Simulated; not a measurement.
Program: an electronic-structure code. Geometries: PBE0-D4/def2-TZVP. ΔE: electronic, gas phase. CCSD(T)/CBS adds triple-zeta CCSD(T) − MP2 to the extrapolated MP2 energy (def2 sets, frozen cores). Scalar relativity is left out up to krypton. One conformer a species, not always the lowest.

`[CH3][AlH][O][SiH2]O` + `[NH2][ZnH]` → `O[SiH2][NH][ZnH]` + `[CH3][AlH][OH]`  (ligand exchange at the Si–O bond)

| level | ΔE (eV) |
| --- | --- |
| HF/def2-TZVPP | 0.57 |
| HF/CBS(def2) | 0.59 |

(1) What does CCSD(T)/CBS give? (Estimate.)

Largest T1 diagnostic among the species: 0.016.

Results:

(1) The calculation gave: +0.44 eV. The listed levels differ from it by 0.13, 0.15 eV.

The D4 term adds −0.04 eV with B3LYP and −0.02 eV with PBE0; it sums over pairs of atoms, weighted by their polarisabilities, and B3LYP, whose exchange is more repulsive, gets the larger term. In def2-TZVPP, CCSD(T) changes the Hartree–Fock value by −0.13 eV (the triples alone add −0.02 eV) and MP2 by −0.12 eV.

B3LYP here is the variant with VWN-RPA as its local correlation; programs differ in this.

Wall-clock times of runs on species here (5 to 12 atoms): PBE0-D4/def2-TZVPP single point (4 runs), 1.3 to 3.4 s each; CCSD(T)/def2-TZVPP single point (2 runs), 38 s to 2.8 min each. They ran on 2 to 4 threads of Arm Neoverse V1 or Arm Neoverse V2 (where recorded). Some hosts were shared, so the times are rough. The program was a development build.
